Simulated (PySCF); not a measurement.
Molecule: `Br[BH-]1[NH2+][BH2-][NH2+]1`, B$_{2}$BrH$_{7}$N$_{2}$.

Structure with atom numbers: `[Br:1][BH-:2]1[NH2+:3][BH2-:4][NH2+:5]1`; H(Xn) means a hydrogen on atom n. Ha(N3), Ha(B4), Ha(N5) are cis to Br1 on the ring; Hb(N3), Hb(B4), Hb(N5) are trans to Br1 on the ring.

Geometry PBE0-D3(BJ)/def2-SVP throughout; GIAO in PySCF 2.14, gas phase, one conformer, non-relativistic; equivalent atoms averaged; functional PBE0.

(1) How do the shifts δ (against HBr, BF3·OEt2, NH3, TMS at the same level) depend on the basis set? (ppm; last column core-seconds on shared hosts with different chips, so compare them loosely)

(2) Which nucleus moves most, in ppm?

(3) Taking the largest basis, pcSseg-2 (305 functions), as the yardstick, rank the others by their worst heavy-atom deviation.

## Answers

(1) 
```
  basis set  functions     Br1    B2     B4  N3/N5  H(B2)  Hb(B4)  Ha(B4)  Hb(N3)/Hb(N5)  Ha(N3)/Ha(N5)  core-s
     STO-3G         45  -150.1   7.1   -0.1   -4.0   2.58    2.27    2.22           1.72           1.38     3.6
   pcSseg-0         75   -66.4  -5.1  -16.3   33.8   4.79    4.21    4.23           1.72           1.09      10
      6-31G         77   -49.3  -6.6  -16.3   24.2   4.36    3.75    3.81           1.78           1.25     6.9
     6-31G*        102   -25.6  -3.7  -13.9   26.9   4.22    3.38    3.48           1.86           1.46     9.1
    cc-pVDZ        118    40.9  -2.1  -12.6   38.7   4.16    3.29    3.29           2.08           1.61      11
   def2-SVP        123    23.0  -4.2  -15.2   34.9   3.95    3.11    3.13           2.10           1.61      10
   pcSseg-1        144    64.1  -5.2  -15.4   45.7   4.11    3.31    3.36           2.20           1.73      19
aug-cc-pVDZ        191   106.9  -2.3  -12.4   36.1   4.39    3.34    3.39           2.20           1.87      36
  def2-TZVP        214    71.6  -4.2  -15.5   43.3   4.29    3.31    3.35           2.07           1.72      25
    cc-pVTZ        261    82.1  -4.6  -15.6   43.1   4.19    3.23    3.27           2.29           1.89      68
   pcSseg-2        305    97.1  -3.5  -15.0   41.1   4.16    3.15    3.22           2.33           1.94      72
```

(2) Br1 (bromine bonded to B): from -150.1 ppm with STO-3G to 106.9 ppm with aug-cc-pVDZ. The smallest spread is 0.61 ppm, at Hb(N3)/Hb(N5).

(3) aug-cc-pVDZ 9.8 ppm (191 functions), cc-pVTZ 15.0 ppm (261 functions), def2-TZVP 25.6 ppm (214 functions), pcSseg-1 33.0 ppm (144 functions), cc-pVDZ 56.2 ppm (118 functions), def2-SVP 74.1 ppm (123 functions), 6-31G* 122.7 ppm (102 functions), 6-31G 146.4 ppm (77 functions), pcSseg-0 163.5 ppm (75 functions), STO-3G 247.2 ppm (45 functions).

Relativistic effects, spin–orbit coupling among them, are left out; they matter for Br and for the light atoms bonded to it.

A small basis that lands close on one nucleus may do so by chance; judge by the trend and by all nuclei.

Hardware for the timed runs behind this: one thread of Arm Neoverse V1 (where recorded). Some machines were shared with other jobs.
